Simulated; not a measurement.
Problem. The flerovium ion Fl33+ is in [Xe] 4f14 5d10 5f(5/2: 3, 7/2: 0). All-electron calculation, Dirac Kohn-Sham, relativistic LDA (MacDonald-Vosko exchange, VWN5 correlation), spin-unpolarised, spherical densities, finite nucleus; Fermi nuclear charge, rms radius of each element as measured or else 0.836 A^(1/3) + 0.57 fm. Program: a radial shooting solver on a logarithmic mesh with Libxc functionals. Sub-shells are occupied by j as written (lower j first in brackets). One electron is removed from 5f5/2, 5p3/2, 5d5/2, 5d3/2 in turn, with full relaxation. Which removal costs least, and what does each cost?

Solution. 5f5/2 973.36 eV; 5d5/2 1181.2 eV; 5d3/2 1222.4 eV; 5p3/2 1390.6 eV. The 5f5/2 electron leaves first.

Time and hardware: 5 timed runs behind this took 0.16 to 0.18 s of wall time each (median 0.16 s), on one thread (processor not recorded).
